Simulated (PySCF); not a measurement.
Someone meant to run PBE/6-31+G* (PySCF) on C₂H₄NO (SMILES CC([NH])=O), doublet, geometry from GFN2-xTB.

Input for PySCF:
```python
from pyscf import gto, scf, dft

mol = gto.M(
    atom='''
O     0.52038037    1.10899932    0.47787017
C     0.07362476    0.04155692    0.01629218
N     0.97908963   -0.79537771   -0.38307541
C    -1.37266602   -0.31112209   -0.09746586
H    -1.87439289    0.42856119   -0.71790388
H    -1.47291315   -1.29927869   -0.53410739
H    -1.82638734   -0.28731230    0.89115672
H     1.95127056   -0.52892976   -0.29353686
''',
    basis='6-31+g*',
    spin=1,
    verbose=3,
)

mf = dft.UKS(mol)
mf.xc = 'pbe,lyp'
mf.kernel()
```

What the program printed (banner, timings and long lists left out):

```
converged SCF energy = -208.326415580138  <S^2> = 0.75308115  2S+1 = 2.0030788
```

Task: Find the mistake and give the fix.

Result: The correlation part of another functional was typed. The run ends without an error, but with the wrong result: -208.32642 Eh against -208.29406 Eh for the correct input (-20.30 kcal/mol). Signs: functional in use pbe,lyp in place of pbe. Mend: 'pbe'.
```diff
 mf = dft.UKS(mol)
-mf.xc = 'pbe,lyp'
+mf.xc = 'pbe'
 mf.kernel()
```
